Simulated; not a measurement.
# A barrier at the coupled-cluster level

Start structure (AlSiH8O4, doublet), relaxed at PBE0-D4/def2-TZVP:

```xyz
14
angstrom
Al -1.5069 -0.0577 0.1644
O 0.0835 -0.4143 -0.5174
Si 0.6769 -1.1024 -1.8758
O -2.1847 1.4969 -0.1695
H 0.1169 0.4941 1.9744
O -0.8884 0.5206 1.8988
H 1.3549 0.0118 0.6734
O 1.6358 0.3306 1.5598
H -0.0741 -2.3352 -2.2384
H 0.6276 -0.1652 -3.0301
H 2.1001 -1.4690 -1.6289
H -2.9306 1.6149 -0.7541
H -1.1913 1.4332 1.9959
H 2.1804 -0.3583 1.9475
```

The step: AlSiH₄O₂ ([OH][Al][O][SiH3]) + H₂O + H₂O → AlH₂O₂ ([OH][Al][OH]) + SiH₄O ([OH][SiH3]) + H₂O (still joined by a long Al–O bond); bonds formed: O2–H7, H5–O8; dative contacts that become bonds: Al1–O6; bonds broken: H5–O6, H7–O8; bonds weakened to dative contacts: Al1–O2. Program: an electronic-structure code. Basis: def2-TZVPP and def2-QZVPP. Cores are frozen in the correlated methods; orbitals are unrestricted. Extrapolation: Hartree–Fock as exp(−7.88 √X), correlation as X^−2.97. Energies below are by CCSD(T) at an estimated basis limit (MP2 extrapolated from triple and quadruple zeta, plus CCSD(T) − MP2 in triple zeta).

Problem. What are the electronic barrier and the energy of the step, from the start structure to the end structure? (An estimate is asked for; the value comes from the calculation.)

Solution. Computed: Barrier 10.31 kcal/mol; step energy 4.13 kcal/mol (uphill); reverse barrier, their difference, 6.18 kcal/mol. Barrier and step energy count from the start structure, the reverse barrier from the end structure.

The saddle point: One imaginary mode of 784i cm⁻¹.
```csv
pair,start (Å),saddle (Å),end (Å)
Al1–O6,1.93,1.82,1.77
O2–H7,1.79,1.24,1.02
H5–O8,1.58,1.11,0.99
Al1–O2,1.77,1.86,1.91
H5–O6,1.01,1.33,1.69
H7–O8,0.98,1.17,1.54
```

Zero-point energy (harmonic, PBE0-D4): ZPE is 59.14 kcal/mol at the start and 55.85 kcal/mol at the saddle, so the barrier goes from 10.31 to 7.03 kcal/mol.

The T1 diagnostic stays at or below 0.014. ⟨S²⟩ of the unrestricted Hartree–Fock references: 0.75 (a pure state has 0.75).

Labels in which every atom is bracketed show which atoms are joined, not bond orders.

For scale, one of the runs: CCSD(T)/def2-TZVPP, 320 basis functions, launched by `dft run in.yaml --threads 4 --pin off --events-out ev --progress --plain --max-ram 46080MiB --backend cuda --devices 0, --max-vram 37GiB`. Hardware: 4 CPU threads of an AMD EPYC 7R13 and a share of one NVIDIA H100, shared host. Wall time 30 s; peak host memory 0.89 GiB.
